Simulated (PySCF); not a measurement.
# Simulated absorption spectrum

Hf(C5H4SH)Cl3, C₅H₅Cl₃HfS (singlet state).
SMILES: `S[c-]12->[Hf+]345([Cl])([Cl])([Cl])<-[cH]([cH]->3[cH]->41)[cH]->52`

The calculation used PySCF 2.14.0, density-fitted response routines, TDDFT B3LYP/def2-SVPD, vertical, gas phase, core orbitals frozen in the response, def2 core potentials past Kr. Geometry: PBE0-D3(BJ)/def2-SVP; no solvent, vibrations or thermal averaging. Spin–orbit coupling is left out.

Computed states:

```
state  E (eV)       f
   S1    4.03  0.0040
   S2    4.17   0.067
   S3    4.42   0.028
   S4    4.83   0.015
   S5    4.87   0.018
   S6    5.20   0.016
   S7    5.42  0.0059
   S8    5.52  0.0043
   S9    5.61  0.0060
  S10    5.75   0.014
```

Broadening: Gaussians 0.3 eV wide at half height, area fixed by f = 4.319×10⁻⁹ ∫ε dν̃. The width is an assumption, not a result. The curve ends short of the highest state used, and states not computed would add to its high-energy end.

(1) What does the envelope look like, and where are its maxima?

(2) On this curve, what absorbance would a 10⁻⁵ mol/L sample give at 308 nm over a 1 cm path?

(3) Coming from long wavelengths, where does ε first pass 100 L mol⁻¹ cm⁻¹?

## Answers

(1) 
E (eV), ε (L mol⁻¹ cm⁻¹) and a bar:
```
     3.58          1 
     3.62          3 
     3.67         10 
     3.71         27 
     3.76         79 
     3.80        173 #
     3.85        419 ##
     3.89        783 ####
     3.94       1541 #######
     3.98       2423 ###########
     4.03       3794 #################
     4.07       4935 #######################
     4.12       6079 ############################
     4.16       6545 ##############################
     4.21       6463 ##############################
     4.25       5978 ###########################
     4.30       5140 ########################
     4.34       4474 #####################
     4.39       3744 #################
     4.43       3212 ###############
     4.48       2551 ############
     4.52       2039 #########
     4.57       1526 #######
     4.61       1315 ######
     4.66       1380 ######
     4.70       1679 ########
     4.75       2227 ##########
     4.79       2649 ############
     4.84       2948 ##############
     4.88       2922 #############
     4.93       2594 ############
     4.97       2215 ##########
     5.02       1795 ########
     5.06       1602 #######
     5.11       1555 #######
     5.15       1607 #######
```

Maxima: 297 nm (4.18 eV), ε about 6600, made up of S2 (91%); 255 nm (4.86 eV), ε about 3000, made up of S4 (43%) and S5 (55%) (ε in L mol⁻¹ cm⁻¹; maxima over ε = 5, shares over 10%). At its high-energy end, 5.15 eV, the curve is still rising (ε about 1600, from S6).

(2) 308 nm is 4.025 eV, where ε is about 3700 L mol⁻¹ cm⁻¹, so A = ε c l ≈ 0.037 (Beer–Lambert, with the gas-phase spectrum and the assumed width).

(3) At about 329 nm (3.77 eV), 0.25 eV below S1.

All these states lie below the vertical ionisation energy of 8.81 eV (ΔSCF).

Time: 8.7 min (grids of density and orbitals included); peak memory 1.6 GiB. Hardware: one thread, Arm Neoverse V1 (aarch64), no GPU, shared host with 32 logical CPUs at a one-minute load of 22.
